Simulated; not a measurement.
The numbers below are computed, except where a source is named.
Te2+, 50 electrons, occupied as [Kr] 4d10 5s2 5p2.

Level of theory: Dirac Kohn-Sham, PBE, spin-unpolarised, spherical densities, point nucleus; open shells fill j = l - 1/2 first (a radial shooting solver on a logarithmic mesh with Libxc functionals).

Energy parts (eV):
total: -184924.158
kinetic: 195581.954
electron-nucleus: -448298.030
Hartree: 72567.659
exchange-correlation: -4775.742

Orbitals (lengths in bohr, moments of r in powers of bohr; r(90%) holds 90 % of the orbital's charge):
orbital  occ.  eigenvalue (eV)   <1/r>      <r^4>  r(90%)     <r^2>
1s1/2       2        -31626.16   55.58  2.871e-06  0.0500  0.001048
2s1/2       2        -4864.507   12.94  0.0004915   0.185   0.01688
2p1/2       2        -4558.725   12.93  0.0003149   0.165   0.01250
2p3/2       4        -4284.230   11.96  0.0003752   0.173   0.01379
3s1/2       2        -983.4229   4.603    0.02141   0.473    0.1185
3p1/2       2        -857.7362   4.512    0.02054   0.470    0.1133
3p3/2       4        -806.5737   4.275    0.02353   0.486    0.1215
3d3/2       4        -584.9600   4.127    0.01947   0.464    0.1029
3d5/2       6        -574.2621   4.065    0.02032   0.469    0.1053
4s1/2       2        -183.2769   1.835     0.6453    1.10    0.6608
4p1/2       2        -140.0832   1.723     0.8212    1.17    0.7325
4p3/2       4        -130.3660   1.646     0.9456    1.22    0.7855
4d3/2       4         -61.4533   1.384      2.047    1.47     1.085
4d5/2       6         -59.9802   1.364      2.154    1.49     1.113
5s1/2       2         -32.4625  0.6578      28.90    2.86     4.405
5p1/2       2         -22.8366  0.5612      54.14    3.36     5.948
5p3/2       0         -21.7736  0.5394      62.00    3.47     6.373

The highest occupied level is 5p1/2 at -22.837 eV. For comparison, the ionisation energy in NIST's Atomic Spectra Database is 27.84 eV (measured). In exact Kohn-Sham theory the highest level is minus the ionisation energy, but local and semilocal functionals leave it too shallow, through self-interaction and a potential that decays too fast; potentials with the right tail come closer.

Beside tabulated values, note that spin-unpolarised runs miss the spin-polarisation part of the exchange energy of open shells.

Cost: the calculation behind this needed 0.17 s of wall time on one thread (processor not recorded).
